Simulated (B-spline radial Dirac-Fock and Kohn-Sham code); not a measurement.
## Mc 4p3/2: cross section and angular parameters

System: neutral moscovium, configuration [Rn] 5f14 6d10 7s2 7p3 (predicted ground configuration); threshold 2224.9 eV (orbital energy of the model). Level of theory: Dirac-Hartree-Slater photoionisation with a Latter tail; cross sections with all multipoles, angular parameters from the dipole term and its interference with E2; an atomic code on a B-spline grid.

| hν (eV) | σ (kb) | β | γ | δ |
| --- | --- | --- | --- | --- |
| 2320 | 80.7 | -0.442 | -0.338 | 0.286 |
| 3280 | 51.0 | 0.616 | 0.450 | 0.077 |
| 4000 | 37.7 | 0.885 | 0.441 | 0.023 |
| 4940 | 26.8 | 1.090 | 0.318 | -0.003 |
| 5414.7 | 23.0 | 1.163 | 0.253 | -0.008 |
| 6520 | 16.6 | 1.289 | 0.124 | -0.010 |
| 8940 | 9.06 | 1.454 | -0.023 | 0.005 |
| 9251.7 | 8.47 | 1.469 | -0.030 | 0.007 |
| 9310 | ? | ? | ? | ? |
| 12000 | 5.03 | 1.570 | -0.012 | 0.028 |
| 12200 | 4.86 | 1.576 | -0.006 | 0.029 |

Q: Give the values at 9310 eV.

A: σ = 8.37 kb, β = 1.472, γ = -0.031, δ = 0.007.

Values without a named source are computed, but for edge energies of neutral atoms, which are taken from tables.
